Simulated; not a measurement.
Name a neutral molecule of C, O, S, Si and H with size of the dipole moment (B3LYP/def2-TZVPP) between 2.05 and 2.35 D and HOMO–LUMO gap (PBE/def2-TZVPP) between 4.65 and 4.95 eV (PBE0-D4/def2-TZVP geometry).

`[SiH3]OC1[SiH2]S1` (2.11 D, 4.66 eV); `CSC(O)[SiH3]` (2.08 D, 4.92 eV); `CSC[SiH2]O` (2.06 D, 4.69 eV); `[SiH3]S[SiH]1CO1` (2.08 D, 4.93 eV). Other molecules can fit too; these were computed, each in one conformer that needn't be the lowest.

B3LYP here is the variant with VWN-RPA as its local correlation; programs differ in this.

Wall time of a run on species here: PBE0-D4/def2-TZVP vibrational analysis, 3.4 min. It ran on 4 threads (processor not recorded). Development build of the program.
